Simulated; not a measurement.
Cost and result for the atomization energy of CH6FNSn (`N[CH](F)[SnH3]`) (10 atoms, 9 bonds).

```xyz
10

N    -0.3589   -0.5691   -1.4307
C     0.5031   -0.5496   -0.3247
F     1.7866   -0.0305   -0.6308
Sn   -0.3305    0.6477    1.2904
H    -0.0337   -1.1615   -2.1849
H    -0.5840    0.3484   -1.7888
H     0.6830   -1.5732    0.0114
H     0.8948    1.0985    2.3858
H    -1.5372   -0.2458    2.1012
H    -1.0231    2.0352    0.5713
```

Charge 0, multiplicity 1. Correlated methods include outer-core shells of Sn, which these sets cover unevenly. Sn: def2 effective core potential. Geometry: relaxed with PBE0-D4/def2-TZVP. It is one conformer, not always the lowest. Program: an electronic-structure code. All runs use 4 threads of an Arm Neoverse V2 on a shared host. Times are those of one run each, without the atoms' runs, and a repeat can differ threefold. Electronic energies, without spin–orbit coupling; frozen cores. CCSD(T)/CBS adds CCSD(T) − MP2 in def2-TZVPP to the MP2 limit, and its time is that of the two runs behind it. T1 = 0.013. With those shells the extrapolation isn't a true limit. B3LYP takes the VWN-RPA correlation (the form of Gaussian; ORCA's B3LYP/G).

CCSD(T)/CBS is a level of theory with its own doubt, some kJ/mol a heavy atom from the limit and from the frozen cores, so smaller differences don't rank the functionals.

```
                             level  functions  wall time
   PBE-D4/def2-TZVPP (with forces)        227        2 s
                PBE0-D4/def2-TZVPP        227      2.3 s
 B3LYP-D4/def2-TZVPP (with forces)        227      3.5 s
r2SCAN-D4/def2-TZVPP (with forces)        227      3.8 s
                 B2PLYP/def2-TZVPP        227      4.3 s
                ωB97X-V/def2-TZVPP        227        6 s
  ωB97M-V/def2-TZVPP (with forces)        227      8.5 s
                    MP2/def2-QZVPP        433       15 s
                CCSD(T)/def2-TZVPP        227    2.4 min
                 CCSD(T)/CBS(def2)          –    2.7 min
```

Problem. What atomization energy does each give, and how far from CCSD(T)/CBS? (Best estimate.)

Solution. The program gave:
| level | atomization (kcal/mol) | difference from CCSD(T)/CBS | per bond |
| --- | --- | --- | --- |
| PBE-D4/def2-TZVPP (with forces) | 751.3 | 11.4 | 1.3 |
| PBE0-D4/def2-TZVPP | 733.9 | -6.0 | -0.7 |
| B3LYP-D4/def2-TZVPP (with forces) | 737.3 | -2.6 | -0.3 |
| r2SCAN-D4/def2-TZVPP (with forces) | 734.5 | -5.4 | -0.6 |
| B2PLYP/def2-TZVPP | 726.5 | -13.4 | -1.5 |
| ωB97X-V/def2-TZVPP | 743.5 | 3.6 | 0.4 |
| ωB97M-V/def2-TZVPP (with forces) | 739.4 | -0.5 | -0.1 |
| MP2/def2-QZVPP | 732.5 | -7.4 | -0.8 |
| CCSD(T)/def2-TZVPP | 718.4 | -21.5 | -2.4 |
| CCSD(T)/CBS(def2) | 739.9 | 0.0 | 0.0 |

The D4 term adds +6.8 kcal/mol with B3LYP and +3.5 kcal/mol with PBE0; it sums over pairs of atoms, weighted by their polarisabilities, and B3LYP, whose exchange is more repulsive, gets the larger term. In def2-TZVPP, CCSD(T) changes the Hartree–Fock value by +219.5 kcal/mol (the triples alone add +12.1 kcal/mol) and MP2 changes it by +220.8 kcal/mol; breaking electron pairs costs correlation energy, which Hartree–Fock lacks. From PBE to PBE0 (25 % exact exchange), in def2-TZVPP and without D4, the atomization energy moves by −16.8 kcal/mol: exact exchange takes away binding that semilocal exchange gives to molecules.

Spin–orbit coupling would lower the free Sn atoms strongly, and the atomization energy with them, by more than many differences here. For some Ge, Se and Sn compounds the MP2-based and the directly extrapolated limit differ by 10 to 25 kJ/mol.
